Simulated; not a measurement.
A nucleus of charge 110.4 with 110 electrons, 110 electrons, occupied as [Rn] 5f14 6d9 7s1. Calculated with a radial shooting solver on a logarithmic mesh with Libxc functionals: Dirac Kohn-Sham, LDA (Slater exchange, Perdew-Wang correlation), spin-unpolarised, spherical densities, point nucleus; open shells fill j = l - 1/2 first.

Normalised radial functions P(r) = r R(r) (large component), r in bohr:

r	5f5/2	5f7/2	6d3/2
0.001583	0.0000	0.0000	0.0002
0.002146	0.0000	0.0000	0.0004
0.002932	0.0000	0.0000	0.0008
0.004005	0.0000	0.0000	0.0015
0.005471	0.0001	0.0000	0.0030
0.007475	0.0002	0.0002	0.0060
0.01021	0.0007	0.0005	0.0119
0.01395	0.0020	0.0015	0.0233
0.01906	0.0056	0.0044	0.0442
0.02604	0.0151	0.0125	0.0789
0.03529	0.0381	0.0327	0.1275
0.04821	0.0917	0.0815	0.1821
0.06586	0.2002	0.1828	0.2071
0.08998	0.3823	0.3576	0.1460
0.1229	0.6078	0.5817	-0.0314
0.1679	0.7395	0.7262	-0.2356
0.2294	0.5539	0.5699	-0.2478
0.3134	-0.0567	-0.0100	0.0466
0.4282	-0.8389	-0.7856	0.3789
0.5803	-1.2773	-1.2494	0.3103
0.7928	-1.1555	-1.1639	-0.1933
1.083	-0.7053	-0.7321	-0.6959
1.48	-0.2988	-0.3218	-0.8433
2.021	-0.0861	-0.0974	-0.6688
2.762	-0.0158	-0.0191	-0.3917
3.773	-0.0016	-0.0022	-0.1705
5.154	-0.0001	-0.0001	-0.0515
7.041	0.0000	0.0000	-0.0096

5f5/2: eigenvalue -64.720 eV, 1 radial node at r = 0.306 bohr, <r> = 0.737 bohr, 90 % of the charge inside 1.12 bohr. 5f7/2: eigenvalue -59.172 eV, 1 radial node at r = 0.312 bohr, <r> = 0.755 bohr, 90 % of the charge inside 1.15 bohr. 6d3/2: eigenvalue -11.467 eV, 3 radial nodes at r = 0.117, 0.302, 0.715 bohr, <r> = 1.78 bohr, 90 % of the charge inside 2.72 bohr.

Run time: the calculation behind this took 0.18 s of wall time on one thread (processor not recorded).
